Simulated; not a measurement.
Born–Oppenheimer molecular dynamics of C2H6Si2 (10 atoms, charge 0, multiplicity 1). It goes on from the last frame of an earlier run, with new velocities.

Theory: RKS PBE/def2-SVP.

```json
{
  "ensemble": "NVT, Langevin thermostat",
  "time step": "1 fs",
  "steps asked": "150",
  "set temperature": "500 K",
  "friction": "0.05 /fs",
  "seed": "146617"
}
```

Frames 1 fs apart, positions in Å, forces in eV/Å.

Velocities at 10 fs (Å/ps):

```
C -4.58 -0.25 10.94
Si -1.00 -3.17 -0.44
C 2.02 2.76 -4.66
Si -3.75 -4.40 2.13
H 19.35 -12.33 -39.72
H 20.06 12.00 -10.95
H -17.97 3.37 17.04
H -37.07 16.33 -0.01
H 10.95 -0.68 6.14
H 32.90 -6.04 -28.76
```

```xyz
10
Properties=species:S:1:pos:R:3:forces:R:3 time_fs=10 energy_less_start_eV=0.372 T=428
C -1.938 1.296 -1.377 -2.34 -0.53 -0.13
Si -0.390 1.323 -1.032 3.35 -0.18 0.95
C 1.049 0.209 -0.341 -0.16 -1.93 -0.48
Si 0.378 -1.087 1.022 -1.12 1.11 0.11
H -2.983 1.580 -1.500 0.02 0.26 -0.28
H 1.988 0.693 0.076 -0.83 -0.02 -0.66
H 1.340 -0.612 -1.181 -0.37 1.85 1.45
H -0.476 -2.063 0.294 -0.54 0.09 -0.14
H -0.355 -0.601 2.379 0.77 -0.21 -1.39
H 1.483 -1.964 1.320 1.21 -0.44 0.58
10
Properties=species:S:1:pos:R:3:forces:R:3 time_fs=11 energy_less_start_eV=0.282 T=447
C -1.942 1.295 -1.368 -1.23 -0.78 0.03
Si -0.390 1.319 -1.032 3.16 -0.16 0.86
C 1.051 0.211 -0.345 -0.06 -1.49 0.07
Si 0.374 -1.091 1.023 -0.66 0.81 0.07
H -2.956 1.567 -1.543 -0.94 0.52 -0.40
H 2.005 0.708 0.066 -1.18 -0.26 -0.77
H 1.317 -0.600 -1.164 -0.17 1.53 1.07
H -0.513 -2.050 0.292 -0.36 0.18 -0.04
H -0.341 -0.602 2.381 0.76 -0.22 -1.34
H 1.519 -1.973 1.297 0.68 -0.14 0.45
10
Properties=species:S:1:pos:R:3:forces:R:3 time_fs=12 energy_less_start_eV=0.194 T=531
C -1.946 1.293 -1.361 -0.28 -0.96 0.26
Si -0.388 1.315 -1.032 2.92 -0.12 0.76
C 1.051 0.210 -0.349 -0.15 -0.68 0.89
Si 0.370 -1.094 1.022 -0.16 0.41 -0.10
H -2.930 1.558 -1.594 -1.68 0.71 -0.57
H 2.013 0.725 0.055 -1.40 -0.46 -0.82
H 1.290 -0.573 -1.140 0.13 0.85 0.34
H -0.551 -2.037 0.286 -0.17 0.27 0.07
H -0.321 -0.607 2.369 0.66 -0.17 -1.15
H 1.557 -1.984 1.279 0.13 0.15 0.33
10
Properties=species:S:1:pos:R:3:forces:R:3 time_fs=13 energy_less_start_eV=0.109 T=596
C -1.950 1.291 -1.355 -0.31 -0.89 0.28
Si -0.386 1.312 -1.030 2.64 -0.08 0.66
C 1.051 0.209 -0.351 -0.64 0.35 1.93
Si 0.364 -1.097 1.022 0.35 0.02 -0.47
H -2.922 1.559 -1.651 -1.44 0.65 -0.55
H 2.004 0.735 0.039 -1.27 -0.46 -0.71
H 1.266 -0.537 -1.111 0.51 -0.25 -0.80
H -0.591 -2.018 0.278 0.03 0.34 0.17
H -0.299 -0.612 2.340 0.48 -0.05 -0.76
H 1.590 -1.993 1.264 -0.34 0.38 0.24
10
Properties=species:S:1:pos:R:3:forces:R:3 time_fs=14 energy_less_start_eV=0.083 T=668
C -1.956 1.288 -1.353 -0.88 -0.65 0.06
Si -0.385 1.309 -1.028 2.26 -0.03 0.54
C 1.052 0.211 -0.350 -1.56 0.93 2.66
Si 0.356 -1.099 1.021 0.93 -0.36 -1.08
H -2.929 1.563 -1.713 -0.56 0.41 -0.26
H 1.980 0.736 0.010 -0.61 -0.14 -0.36
H 1.248 -0.508 -1.089 0.79 -1.25 -1.84
H -0.632 -1.997 0.272 0.20 0.38 0.26
H -0.271 -0.607 2.300 0.20 0.13 -0.15
H 1.619 -2.008 1.248 -0.76 0.58 0.18
10
Properties=species:S:1:pos:R:3:forces:R:3 time_fs=15 energy_less_start_eV=0.137 T=685
C -1.962 1.284 -1.353 -1.57 -0.37 -0.33
Si -0.383 1.306 -1.024 1.83 0.02 0.40
C 1.053 0.214 -0.349 -2.46 0.63 2.55
Si 0.348 -1.102 1.021 1.60 -0.71 -1.90
H -2.946 1.561 -1.777 0.51 0.11 0.21
H 1.956 0.737 -0.025 0.25 0.31 0.05
H 1.236 -0.503 -1.081 0.82 -1.50 -2.13
H -0.670 -1.972 0.271 0.29 0.38 0.29
H -0.237 -0.591 2.251 -0.18 0.40 0.69
H 1.642 -2.027 1.227 -1.10 0.74 0.16
10
Properties=species:S:1:pos:R:3:forces:R:3 time_fs=16 energy_less_start_eV=0.228 T=601
C -1.967 1.281 -1.355 -2.13 -0.17 -0.74
Si -0.381 1.304 -1.021 1.47 0.05 0.26
C 1.055 0.216 -0.346 -2.97 -0.50 1.60
Si 0.340 -1.105 1.022 2.14 -1.01 -2.71
H -2.963 1.551 -1.844 1.39 -0.10 0.70
H 1.938 0.747 -0.057 0.95 0.64 0.33
H 1.233 -0.525 -1.090 0.63 -0.79 -1.43
H -0.707 -1.946 0.277 0.35 0.35 0.30
H -0.208 -0.569 2.209 -0.53 0.71 1.53
H 1.650 -2.046 1.208 -1.29 0.82 0.17
10
Properties=species:S:1:pos:R:3:forces:R:3 time_fs=17 energy_less_start_eV=0.316 T=602
C -1.973 1.278 -1.357 -2.22 -0.11 -1.00
Si -0.379 1.302 -1.017 1.10 0.06 0.11
C 1.057 0.218 -0.343 -3.02 -1.79 0.43
Si 0.333 -1.109 1.023 2.42 -1.16 -3.23
H -2.965 1.539 -1.905 1.80 -0.18 1.04
H 1.928 0.770 -0.084 1.24 0.71 0.43
H 1.234 -0.560 -1.114 0.38 0.34 -0.34
H -0.744 -1.918 0.287 0.39 0.32 0.29
H -0.183 -0.544 2.183 -0.73 0.95 2.09
H 1.641 -2.065 1.195 -1.36 0.85 0.18
10
Properties=species:S:1:pos:R:3:forces:R:3 time_fs=18 energy_less_start_eV=0.355 T=561
C -1.979 1.275 -1.361 -1.74 -0.15 -1.00
Si -0.375 1.298 -1.014 0.61 0.10 -0.06
C 1.059 0.221 -0.338 -2.61 -2.52 -0.34
Si 0.327 -1.112 1.023 2.53 -1.04 -3.28
H -2.948 1.527 -1.955 1.75 -0.14 1.14
H 1.930 0.798 -0.104 1.02 0.48 0.37
H 1.239 -0.590 -1.140 0.20 1.22 0.52
H -0.774 -1.879 0.297 0.33 0.22 0.21
H -0.166 -0.518 2.172 -0.74 1.00 2.23
H 1.620 -2.085 1.180 -1.34 0.84 0.21
10
Properties=species:S:1:pos:R:3:forces:R:3 time_fs=19 energy_less_start_eV=0.303 T=549
C -1.984 1.272 -1.366 -0.97 -0.24 -0.78
Si -0.371 1.294 -1.009 0.14 0.14 -0.22
C 1.060 0.221 -0.336 -1.86 -2.51 -0.58
Si 0.321 -1.115 1.022 2.37 -0.54 -2.71
H -2.917 1.521 -1.991 1.39 -0.05 1.02
H 1.944 0.826 -0.116 0.38 -0.04 0.21
H 1.239 -0.608 -1.161 0.12 1.65 0.96
H -0.800 -1.834 0.308 0.18 0.07 0.10
H -0.160 -0.485 2.185 -0.50 0.73 1.75
H 1.589 -2.103 1.163 -1.25 0.78 0.25
10
Properties=species:S:1:pos:R:3:forces:R:3 time_fs=20 energy_less_start_eV=0.201 T=658
C -1.989 1.271 -1.373 -0.05 -0.37 -0.42
Si -0.366 1.291 -1.005 -0.35 0.21 -0.38
C 1.059 0.220 -0.338 -1.07 -2.11 -0.48
Si 0.316 -1.117 1.021 1.86 0.27 -1.77
H -2.879 1.520 -2.021 0.87 0.08 0.75
H 1.961 0.852 -0.123 -0.33 -0.58 0.05
H 1.237 -0.606 -1.175 0.12 1.72 1.08
H -0.828 -1.789 0.320 0.06 -0.04 0.02
H -0.158 -0.444 2.220 -0.11 0.22 0.85
H 1.543 -2.111 1.148 -1.00 0.60 0.30
10
Properties=species:S:1:pos:R:3:forces:R:3 time_fs=21 energy_less_start_eV=0.131 T=547
C -1.992 1.271 -1.380 1.03 -0.57 0.15
Si -0.360 1.288 -1.002 -0.82 0.28 -0.53
C 1.060 0.217 -0.341 -0.64 -1.63 -0.21
Si 0.313 -1.119 1.018 1.23 1.13 -0.97
H -2.837 1.517 -2.043 0.16 0.28 0.28
H 1.969 0.870 -0.129 -0.71 -0.88 0.00
H 1.241 -0.585 -1.181 0.14 1.48 0.93
H -0.853 -1.747 0.327 -0.01 -0.10 -0.01
H -0.151 -0.404 2.263 0.20 -0.25 0.02
H 1.490 -2.108 1.135 -0.59 0.26 0.35
```

Of the whole run (150 fs, mean temperature of the second half 512 K): A run of 0.15 ps of so small a system gives no equilibrium averages.

The run took 5.9 min on 2 threads of Arm Neoverse N1, with other jobs on the host, peak memory 0.12 GiB.
